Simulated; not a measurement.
Reactions of ClH5OSiSn (`[OH][SnH2][SiH2]Cl`).

Gas-phase electronic energies from the program, PBE0-D4/def2-TZVP geometries. CBS: MP2 limit from def2 TZ/QZ plus the TZ coupled-cluster correction, frozen cores. This one scheme is used for every species. Functionals use def2-TZVPP. Elements past krypton have def2 core potentials. For Ge, Sn outer-core shells are correlated without core-valence functions, which leaves a few kJ/mol of doubt a bond. Scalar relativity is left out up to krypton. Each species was taken in one conformer, which may not be the lowest.

```csv
reaction,CCSD(T)/CBS(def2) (kcal/mol)
`[OH][SnH2][SiH2]Cl` + `[SiH3]N[SiH2]Cl` → `[SiH3]N[SiH2][SiH2]Cl` + `[OH][SnH2][Cl]`,8.3
`[OH][SnH2][SiH2]Cl` + CH₄ → `[CH3][SnH2][SiH2]Cl` + H₂O,6.7
`[OH][SnH2][SiH2]Cl` + `C[SiH](N)Cl` → `C[SiH](Cl)N[SiH2]Cl` + `[OH][SnH3]`,-11.6
`[OH][SnH2][SiH2]Cl` + HCl → `[OH][SnH2][Cl]` + `[SiH3]Cl`,?
`[OH][SnH2][SiH2]Cl` + `BNC(C)=O` → `CC(=O)N[SiH2]Cl` + `[BH2][SnH2][OH]`,20.0
`[OH][SnH2][SiH2]Cl` + `BO[SiH2]C` → `C[SiH2]O[SiH2]Cl` + `[BH2][SnH2][OH]`,11.2
`[OH][SnH2][SiH2]Cl` + `COBF` → `C[O][SnH2][OH]` + `FB[SiH2]Cl`,42.7
`[OH][SnH2][SiH2]Cl` + H₂ → `Cl[SiH2][SnH3]` + H₂O,-2.0
`[OH][SnH2][SiH2]Cl` + `O=[CH][GeH3]` → `O=[CH][SnH2][OH]` + `Cl[SiH2][GeH3]`,?
`[OH][SnH2][SiH2]Cl` + `[CH3][AlH][O]C[SiH3]` → `[CH3][AlH][SnH2][OH]` + `[SiH3]CO[SiH2]Cl`,?
```

Problem. Fill in the missing values. (Best estimate.)

Solution. The program gave: `[OH][SnH2][SiH2]Cl` + HCl → `[OH][SnH2][Cl]` + `[SiH3]Cl`: -19.3 kcal/mol; `[OH][SnH2][SiH2]Cl` + `O=[CH][GeH3]` → `O=[CH][SnH2][OH]` + `Cl[SiH2][GeH3]`: +0.6 kcal/mol; `[OH][SnH2][SiH2]Cl` + `[CH3][AlH][O]C[SiH3]` → `[CH3][AlH][SnH2][OH]` + `[SiH3]CO[SiH2]Cl`: +1.8 kcal/mol.

Largest T1 diagnostic: 0.016, for `O=[CH][SnH2][OH]`.

Wall times of runs on species here (2 to 14 atoms): PBE0-D4/def2-TZVPP single point (28 runs), 0.05 to 10 s each on 2 to 4 threads, plus one NVIDIA H100 GPU for 2 of the runs; PBE0-D4/def2-TZVP vibrational analysis (19 runs), 0.15 s to 5.6 min each on 2 to 4 threads, plus one NVIDIA H100 GPU for one of the runs. They ran on various AMD EPYC, Arm Neoverse and Intel Xeon processors (where recorded). Some hosts and some GPUs were shared, and the program was a development build.
